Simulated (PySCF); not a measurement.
Compound: C4H6F4O.
Atom-mapped SMILES: `[OH:1][C@@H:2]([CH:3]([F:4])[F:5])[C@@H:6]([F:7])[CH2:8][F:9]` (hydrogens: H10 on O1; H11 on C2; H12 on C3; H13 on C6; H14, H15 on C8)

Computed with TDDFT B3LYP/def2-SVPD, vertical, gas phase, core orbitals frozen in the response in PySCF 2.14.0, density-fitted response routines. The structure is a single GFN2-xTB conformer in the gas phase; no vibrational or solvent corrections. Torsions of this conformer, `[OH:1][C@@H:2]([CH:3]([F:4])[F:5])[C@@H:6]([F:7])[CH2:8][F:9]`: O1–C2–C3–F4 86°, O1–C2–C6–F7 54°, C2–C6–C8–F9 -46°, H–O1–C2–C3 -171°.

Computed singlets with f of 0.002 or more:

```tsv
state	E (eV)	f
S1	7.39	0.0090
S3	8.27	0.0088
S4	8.58	0.017
S6	8.91	0.0034
S7	9.12	0.0056
S8	9.16	0.014
```

Question: Give A, τ, |μ| and ∫σ dE for each state.

Answer: Relations used (vacuum, state to state): A = 0.6670 f ν̃² s⁻¹ (ν̃ in cm⁻¹); τ = 1/A; f = (2/3) ΔE |μ|² in atomic units; ∫σ dE = 109.76 f Mb·eV.

```json
{"state": "S1", "A (s⁻¹)": "2.1×10⁷", "τ": "47 ns", "|μ| (D)": "0.57", "∫σ dE (Mb·eV)": "0.99"}
{"state": "S3", "A (s⁻¹)": "2.6×10⁷", "τ": "38 ns", "|μ| (D)": "0.53", "∫σ dE (Mb·eV)": "0.97"}
{"state": "S4", "A (s⁻¹)": "5.4×10⁷", "τ": "19 ns", "|μ| (D)": "0.72", "∫σ dE (Mb·eV)": "1.8"}
{"state": "S6", "A (s⁻¹)": "1.2×10⁷", "τ": "84 ns", "|μ| (D)": "0.32", "∫σ dE (Mb·eV)": "0.38"}
{"state": "S7", "A (s⁻¹)": "2.0×10⁷", "τ": "50 ns", "|μ| (D)": "0.40", "∫σ dE (Mb·eV)": "0.61"}
{"state": "S8", "A (s⁻¹)": "5.2×10⁷", "τ": "19 ns", "|μ| (D)": "0.64", "∫σ dE (Mb·eV)": "1.6"}
```

The rates are for emission to S0 at the absorption energy, with no other channel.

Question: How much energy does a mole of photons resonant with S4 carry?

Answer: 8.584 eV × 96.485 = 828 kJ/mol (198 kcal/mol).

Question: Suppose S1 emitted 0.3 eV lower with the same transition dipole. How would A change?

Answer: At fixed |μ|, A goes as the cube of the energy: (7.09/7.39)³ = 0.88, which makes τ about 53 ns.

Question: What is the integrated cross-section of all computed states together?

Answer: Σf = 0.060 over S1 to S8, so 109.76 × Σf ≈ 6.59 Mb·eV.

Time and hardware: the TDDFT B3LYP/def2-SVPD run behind this (15 atoms in its input) needed 56 s (wall time) on one thread (processor not recorded).
